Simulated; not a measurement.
All-electron atom: Fm IX in [Rn] 5f6.

Method: Dirac Kohn-Sham, PBE, spin-unpolarised, spherical densities, point nucleus; open shells fill j = l - 1/2 first; computed with a radial shooting solver on a logarithmic mesh with Libxc functionals.

Energy parts (eV):
part                       energy
total                  -949874.05
kinetic                1232347.80
electron-nucleus      -2504453.07
Hartree                 337364.22
exchange-correlation    -15133.00

Orbitals (lengths in bohr, moments of r in powers of bohr; <r^-3> diverges for s and p1/2; r(max) is where P^2 peaks):
orbital  occ.  eigenvalue (eV)    r(max)      <r>  <r^-3>       <r^4>  small-component weight
1s1/2       2        -142700.5  0.006885  0.01196       -   1.230e-07                1.56e-01
2s1/2       2        -27640.72   0.04243  0.04936       -  0.00001595                3.74e-02
2p1/2       2        -26708.25   0.02950  0.03949       -   8.895e-06                3.75e-02
2p3/2       4        -20852.45   0.03955  0.05089   48040  0.00001969                3.05e-02
3s1/2       2        -7257.629    0.1205   0.1292       -   0.0005674                1.30e-02
3p1/2       2        -6837.394    0.1110   0.1208       -   0.0004745                1.29e-02
3p3/2       4        -5458.539    0.1307   0.1412   12370   0.0008439                1.08e-02
3d3/2       4        -4822.980   0.09985   0.1211    2219   0.0005222                1.07e-02
3d5/2       6        -4558.687    0.1049   0.1270    1619   0.0006115                1.03e-02
4s1/2       2        -2034.214    0.2672   0.2787       -     0.01105                4.87e-03
4p1/2       2        -1841.072    0.2625   0.2759       -     0.01103                4.76e-03
4p3/2       4        -1466.430    0.2998   0.3147    3421     0.01836                3.96e-03
4d3/2       4        -1168.800    0.2864   0.3083   587.0     0.01833                3.74e-03
4d5/2       6        -1102.420    0.2966   0.3194   415.3     0.02094                3.56e-03
4f5/2       6        -710.5160    0.2474   0.3019   107.8     0.01942                3.21e-03
4f7/2       8        -692.0583    0.2518   0.3072   99.68     0.02068                3.14e-03
5s1/2       2        -569.6347    0.5430   0.5648       -      0.1770                1.70e-03
5p1/2       2        -490.0204    0.5541   0.5814       -      0.2036                1.60e-03
5p3/2       4        -391.7060    0.6272   0.6599   897.0      0.3366                1.30e-03
5d3/2       4        -276.0453    0.6615   0.7144   134.5      0.4910                1.10e-03
5d5/2       6        -261.1141    0.6836   0.7395   93.85      0.5629                1.04e-03
6s1/2       2        -176.6555     1.097    1.158       -       3.053                5.00e-04
6p1/2       2        -149.5645     1.166    1.242       -       4.103                4.36e-04
5f5/2       6        -130.0838    0.7809   0.9147   16.18       1.549                6.74e-04
6p3/2       4        -127.8888     1.324    1.407   196.9       6.691                3.49e-04
5f7/2       0        -127.4049    0.7941   0.9308   14.80       1.659                6.53e-04

The highest occupied level is 6p3/2 at -127.89 eV. Summed over all electrons, <r^2> = 34.30 bohr^2, which gives a Langevin (diamagnetic) susceptibility term of -27.2 x 10^-6 cm^3/mol.

The calculation behind this took 0.22 s of wall time on one thread (processor not recorded).
